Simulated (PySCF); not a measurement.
Input for PySCF (imidazole, with the bond between C4 and H9 stretched to 1.3 times its relaxed length):
```python
from pyscf import gto, scf, dft

mol = gto.Mole()
mol.atom = '''
    C    -0.87926852   -0.76339748    0.04858548
    C    -0.96202246    0.56432664   -0.25421761
    N     0.31805837    1.03809943   -0.18491635
    C     1.10334047   -0.01349464    0.15238088
    N     0.41157672   -1.10582153    0.29859860
    H    -1.66205207   -1.49245763    0.10269600
    H    -1.79241603    1.19152933   -0.50441862
    H     0.61008633    1.98662468   -0.35368542
    H     2.48302885    0.08692498    0.31716751
'''
mol.basis = 'sto-3g'
mol.verbose = 4
mol.build()

mf = dft.RKS(mol)
mf.xc = 'tpss'
mf.kernel()
```

Question: What does this run give for the HOMO-LUMO gap, Mulliken (on the basis functions themselves) charges in atom order, dipole moment, nuclear repulsion energy, HOMO energy?

Answer: 
```
Quantity                                                                                                                                         Result
------------------------------------------------------------------  -----------------------------------------------------------------------------------
HOMO-LUMO gap                                                                                                                                   5.99 eV
Mulliken (on the basis functions themselves) charges in atom order  C1 -0.04, C2 -0.02, N3 -0.27, C4 0.12, N5 -0.26, H6 0.08, H7 0.09, H8 0.24, H9 0.06
dipole moment                                                                                                                                    3.55 D
nuclear repulsion energy                                                                                                                    163.2679 Eh
HOMO energy                                                                                                                                    -3.32 eV
```
